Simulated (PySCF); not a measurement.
Precursor series W NH2-CH3. All species are isolated molecules in the gas phase. One relaxed conformer stands for each flexible species; it need not be the lowest.

The HOMO–LUMO gap from two functionals at the same geometries (r2SCAN-D4/def2-SVP), both in PySCF: PBE-D3(BJ)/def2-TZVP and B3LYP-D3(BJ)/def2-TZVP. B3LYP has the VWN-RPA correlation part, as in Gaussian. 

```csv
species,PBE-D3(BJ)/def2-TZVP (eV),B3LYP-D3(BJ)/def2-TZVP (eV)
0 of 6 NH2 replaced by CH3,3.36,4.86
3 of 6 NH2 replaced by CH3 ([W(NH2)3(CH3)3]),2.74,4.40
4 of 6 NH2 replaced by CH3,3.03,4.72
5 of 6 NH2 replaced by CH3,2.45,4.10
```

Over these rows, drawn at random from the members with no instability flagged (it was tested for open shells, ions and some series alone), PBE minus B3LYP-D3(BJ): mean -1.62 eV, from -1.69 eV to -1.49 eV.
